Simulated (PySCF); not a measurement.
ethane (C2H6), singlet, at a GFN2-xTB geometry; CASSCF(2,3)/def2-SVP (PySCF).

Starting point, a job that works:

The PySCF input:
```python
from pyscf import gto, scf, mcscf
import numpy

mol = gto.M(
    atom='''
C    -0.000634   -0.004602    0.760696
C     0.000634    0.004602   -0.760696
H     0.005317    1.011178    1.149761
H    -0.885803   -0.510532    1.139811
H     0.877625   -0.521403    1.141215
H    -0.005317   -1.011178   -1.149761
H    -0.877625    0.521403   -1.141215
H     0.885803    0.510532   -1.139811
''',
    basis='def2-svp',
    charge=0,
    spin=0,
    verbose=3,
)

mf = scf.RHF(mol)
mf.kernel()
mc = mcscf.CASSCF(mf, 3, 2)
mc.fix_spin_(ss=0.0)
mc.kernel()
occ = numpy.linalg.eigvalsh(mc.fcisolver.make_rdm1(mc.ci, mc.ncas, mc.nelecas))[::-1]
ss = mc.fcisolver.spin_square(mc.ci, mc.ncas, mc.nelecas)[0]
print('natural occupations', occ.round(4), ' <S^2>', round(ss, 4))
```

It converges to -79.18219 Eh.

Edit:
```diff
 mf.kernel()
-mc = mcscf.CASSCF(mf, 3, 2)
+mc = mcscf.CASSCF(mf, 2, 3)
 mc.fix_spin_(ss=0.0)
```

Question: What does the program do after this edit?

Answer: The numbers of orbitals and electrons are swapped; PySCF takes orbitals first. The run stops with an error: `AssertionError`.

Edit:
```diff
 mf.kernel()
-mc = mcscf.CASSCF(mf, 3, 2)
+mc = mcscf.CASSCF(mf, 59, 2)
 mc.fix_spin_(ss=0.0)
```

Question: Predict the outcome of the edited job.

Answer: The active space reaches past the basis. The run stops with an error: `AssertionError`.

Edit:
```diff
 mc.fix_spin_(ss=0.0)
+mc.max_cycle_macro = 1
 mc.kernel()
```

Question: What does the program do after this edit?

Answer: max_cycle_macro is too small. The run doesn't converge: `natural occupations [1.9996e+00 3.0000e-04 1.0000e-04]  <S^2> 0.0`.
